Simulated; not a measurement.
Reactions of H4OSiTe (`O[SiH2][TeH]`).

Isolated molecules relaxed with PBE0-D4/def2-TZVP; ΔE leaves out vibrations. CCSD(T)/CBS adds triple-zeta CCSD(T) − MP2 to the extrapolated MP2 energy (def2 sets, frozen cores). This one scheme is used for every species. DFT in def2-TZVPP. B3LYP here is the variant with VWN-RPA as its local correlation; programs differ in this. Elements past krypton have def2 core potentials. For Te outer-core shells are correlated without core-valence functions, which leaves a few kJ/mol of doubt a bond. Each species was taken in one conformer, which may not be the lowest.

```tsv
reaction	CCSD(T)/CBS(def2) (eV)
`O[SiH2][TeH]` + `N[SiH](O)Cl` → `O[SiH2]N[SiH](O)Cl` + H₂Te	?
`O[SiH2][TeH]` + `C#C[Si](Cl)(Cl)Cl` → `Cl[Si](Cl)(Cl)[TeH]` + `C#C[SiH2]O`	?
`O[SiH2][TeH]` + CH₃NH₂ → `CN[SiH2]O` + H₂Te	-0.02
`O[SiH2][TeH]` + `C[SiH](O)O` → `C[Te][SiH2]O` + `O[SiH2]O`	0.51
`O[SiH2][TeH]` + `C=C(O)CO` → `OC[SiH2][TeH]` + `C=C(O)O`	1.49
`O[SiH2][TeH]` + `[CH3][AlH][CH3]` → `[CH3][Al]([CH3])[TeH]` + `O[SiH3]`	-0.72
`O[SiH2][TeH]` + `BNC` → `BNC[TeH]` + `O[SiH3]`	1.01
`O[SiH2][TeH]` + `OCO` → `OCO[SiH2]O` + H₂Te	-0.47
`O[SiH2][TeH]` + `N=C([SiH3])S` → `N=C([SiH3])[TeH]` + `O[SiH2]S`	-0.10
`O[SiH2][TeH]` + `[SiH3]N[SiH2]O[SiH3]` → `O[SiH]([SiH3])[TeH]` + `O[SiH2]N[SiH3]`	?
```

Question: Fill in the missing values. (Estimate.)

Answer: Computed: `O[SiH2][TeH]` + `N[SiH](O)Cl` → `O[SiH2]N[SiH](O)Cl` + H₂Te: -0.08 eV; `O[SiH2][TeH]` + `C#C[Si](Cl)(Cl)Cl` → `Cl[Si](Cl)(Cl)[TeH]` + `C#C[SiH2]O`: +0.01 eV; `O[SiH2][TeH]` + `[SiH3]N[SiH2]O[SiH3]` → `O[SiH]([SiH3])[TeH]` + `O[SiH2]N[SiH3]`: +1.05 eV.

Largest T1 diagnostic: 0.014, for `N=C([SiH3])S`.

Wall-clock times of runs on species here (3 to 14 atoms): PBE0-D4/def2-TZVPP single point (28 runs), 0.25 to 5.5 s each on 2 to 4 threads, plus one NVIDIA H100 GPU for 2 of the runs; PBE0-D4/def2-TZVP vibrational analysis (18 runs), 1.5 s to 2.5 min each on 2 to 4 threads. They ran on various AMD EPYC and Arm Neoverse processors (where recorded). Some hosts and some GPUs were shared with other jobs. The program was a development build.
